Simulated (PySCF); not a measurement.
# Ds⁶⁹⁺: ionisation energy

Ds⁶⁹⁺ [Kr] 4d5 (6S) → Ds⁷⁰⁺ [Kr] 4d4 (5D), as a difference of total energies. Calculation: PySCF 2.14, in an uncontracted even-tempered set (17 s from 12 bohr⁻², ratio 2.5; 14 p from 16 bohr⁻², ratio 2.5; 8 d from 16 bohr⁻², ratio 2.5; 4 f from 69 bohr⁻², ratio 2.7; 3 g from 100 bohr⁻², ratio 2.7); scalar relativity by spin-free X2C-1e. Correlated levels: outer shells: [Ar] 3d10 frozen; virtual orbitals above 40 to 60 times the deepest correlated orbital energy dropped. The calculations carry no spin-orbit coupling.

```json
{"method": "UHF", "ionisation energy (eV)": "5135.0"}
{"method": "LDA", "ionisation energy (eV)": "5133.7"}
{"method": "PBE", "ionisation energy (eV)": "5133.9"}
{"method": "PBE0", "ionisation energy (eV)": "5134.7"}
{"method": "r2SCAN", "ionisation energy (eV)": "5135.6"}
{"method": "BP86", "ionisation energy (eV)": "5134.1"}
{"method": "B2PLYP", "ionisation energy (eV)": "5134.7"}
{"method": "MP2 (outer shells)", "ionisation energy (eV)": "5134.9"}
{"method": "SCS-MP2 (outer shells)", "ionisation energy (eV)": "5134.6"}
```

Spin-orbit coupling is strong in these open shells (close to jj coupling). The scalar numbers leave it out and a first-order estimate fails, so it can dominate the gap to the real levels.

Breit and QED terms and the two-electron picture change are absent.

For comparison: 5060 ± 50 eV (theoretical estimate listed by NIST; NIST Atomic Spectra Database, ionization energies).
